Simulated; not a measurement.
Species: Lr68+. Configuration: [Ar] 3d10 4s2 4p5.

Method: non-relativistic Kohn-Sham, PBE, spin-polarised, spherical densities, point nucleus; open shells are filled with parallel spins first (spin-orbit coupling, left out, can overturn this in heavy ions); relativity is left out, which matters for an element this heavy; computed with a radial shooting solver on a logarithmic mesh with Libxc functionals.

Energy parts (eV):
part                       energy
total                  -801864.42
kinetic                 801809.73
electron-nucleus      -1722388.03
Hartree                 128124.70
exchange-correlation     -9410.82

Orbitals (lengths in bohr, moments of r in powers of bohr):
orbital  occ.  eigenvalue (eV)  <1/r>
1s up       1        -131336.7  102.4
1s down     1        -131335.2  102.4
2s up       1        -26818.60  24.45
2s down     1        -26817.80  24.45
2p up       3        -26185.25  24.50
2p down     3        -26183.91  24.49
3s up       1        -9939.746  9.950
3s down     1        -9938.478  9.951
3p up       3        -9639.245  9.911
3p down     3        -9637.772  9.912
3d up       5        -9092.869  9.840
3d down     5        -9091.532  9.840
4s up       1        -5042.699  5.175
4s down     1        -5036.584  5.174
4p up       3        -4903.218  5.132
4p down     2        -4897.133  5.131
4d up       0        -4659.291  5.044
4d down     0        -4653.730  5.046
5s up       0        -3046.466  3.161
5s down     0        -3044.075  3.160

The highest occupied level is 4p down at -4897.1 eV. Summed over all electrons, <r^2> = 0.9865 bohr^2, which gives a Langevin (diamagnetic) susceptibility term of -0.781 x 10^-6 cm^3/mol. Spin moment in Bohr magnetons: 1. The spin density at the nucleus is -2.948 e/bohr^3 (1s -4.954, 2s 0.517, 3s -0.124, 4s 1.613). The electron density at the nucleus is 7.93e+05 e/bohr^3. For comparison, the ionisation energy in NIST's Atomic Spectra Database is 5070 eV (theoretical). In exact Kohn-Sham theory the highest level is minus the ionisation energy, but local and semilocal functionals leave it too shallow, through self-interaction and a potential that decays too fast; potentials with the right tail come closer. Virial ratio -V/T = 2.00007.

The calculation behind this took 0.15 s (wall time) on one thread (processor not recorded).
